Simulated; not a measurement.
All-electron atom: the einsteinium ion Es4+ in [Xe] 4f14 5d10 5f9 6p6 7s2 (not the ground configuration). Calculated with a radial shooting solver on a logarithmic mesh with Libxc functionals: scalar-relativistic Kohn-Sham, Wu-Cohen GGA, spin-polarised, spherical densities, finite nucleus; open shells are filled with parallel spins first (spin-orbit coupling, left out, can overturn this in heavy ions); Fermi nuclear charge, rms radius 5.85 fm (estimated from 0.836 A^(1/3) + 0.57 fm).

Local quantities along the radius. ELF = 1/(1 + alpha^2) is the electron localisation function; alpha = (tau - tau_W)/tau_unif compares the Pauli kinetic energy density with that of the uniform gas (summed over spins). tau is taken from the large components.

```
   r/bohr * ELF (the largest magnitude, 0.999, reaches the edge; | marks zero)
 0.001485 |                                                      *
 0.001743 |                                                      *
 0.002029 |                                                      *
 0.002362 |                                                      *
  0.00275 |                                                      *
 0.003201 |                                                      *
 0.003726 |                                                      *
 0.004373 |                                                      *
 0.005091 |                                                     *
 0.005926 |                                                     *
 0.006899 |                                                   *
 0.008032 |                                                 *
 0.009426 |                                           *
  0.01097 |                                   *
  0.01277 |                          *
  0.01487 |                    *
  0.01731 |                 *
  0.02032 |                    *
  0.02365 |                          *
  0.02753 |                                  *
  0.03205 |                                       *
  0.03732 |                                        *
  0.04379 |                                     *
  0.05098 |                              *
  0.05935 |                     *
  0.06909 |                  *
  0.08043 |                       *
  0.09364 |                                *
   0.1099 |                                     *
   0.1279 |                                   *
   0.1489 |                          *
   0.1734 |                 *
   0.2018 |                    *
   0.2369 |                                *
   0.2757 |                                      *
    0.321 |                                    *
   0.3737 |                          *
    0.435 |                *
   0.5105 |                   *
   0.5943 |                               *
   0.6919 |                                   *
   0.8055 |                               *
   0.9377 |                        *
      1.1 |                    *
    1.281 |                     *
    1.491 |                     *
    1.736 |                 *
    2.021 |            *
    2.353 |            *
    2.761 |                    *
    3.215 |                                  *
    3.742 |                                            *
    4.357 |                                                 *
    5.072 |                                                   *
    5.952 |                                                   *
    6.929 |                                                 *
```

On this mesh the ELF has minima near r = 0.017, 0.069, 0.17, 0.44, 1.1, 2.4 bohr, which separate the shells, and maxima near 0.037 (0.75), 0.11 (0.70), 0.28 (0.71), 0.69 (0.65), 1.5 (0.39).

The run behind this took 0.32 s (wall time) on one thread of Arm Neoverse V2. The host was shared with other jobs, which can slow a run.
